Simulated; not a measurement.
Input (CCSD(T)/cc-pVTZ):

Input:
```yaml
crystal:
  periodic: [false, false, false]
  atoms:
    - {symbol: N, position_ang: [-0.00000000, -0.00000000, -1.00555951]}
    - {symbol: P, position_ang: [0.00000000, 0.00000000, 0.46926111]}
basis:
  gaussian:
    orbitals: cc-pVTZ
total_charge: 1
magnetization: {spin_polarized: true, initial_magnetization: 1}
correlation: {method: ccsd_t, electrons: outside_noble_gas}
```

End of the output:

```
mean field evaluation 736: about -10743.1649 eV, gradient 1.6e-3 eV
mean field evaluation 768: about -10739.0851 eV, gradient 3.3e0 eV
mean field -10743.16485498 eV, -394.8040264417 hartree, gradient 8.4e-6 eV, S^2 1.405042; 12 other end points of the search recorded, 0 dependent functions left out
determinant -10743.16485498 eV, -394.8040264417 hartree, with singles and doubles -10751.01787823 eV, -395.0926197233 hartree
determinant -10742.78150751 eV, -394.7899386822 hartree, with singles and doubles -10750.58802007 eV, -395.0768227273 hartree
determinant -10743.16485498 eV, -394.8040264417 hartree, with singles and doubles -10751.05468449 eV, -395.0939723283 hartree
determinant -10742.78150751 eV, -394.7899386822 hartree, with singles and doubles -10750.54223453 eV, -395.0751401396 hartree
6 core orbitals not correlated
reference -10743.16485498 eV, -394.8040264417 hartree; 5, 4 occupied and 53, 54 virtual orbitals, 380 factors
second order -6.53519528 eV of doubles, -0.00000000 eV of singles
coupled cluster: 0.15 GiB planned
cycle   1  -7.88982920 eV  change    3.2e-7 eV  update   3.4e-6
coupled cluster: 0.15 GiB planned
perturbative correction -0.49403802 eV, -0.0181555622 hartree
Total energy: -10751.54872219 eV, -395.1121278789 hartree
```

The determinant is spin-contaminated: <S^2> is 1.41 against 0.75 for a pure state.
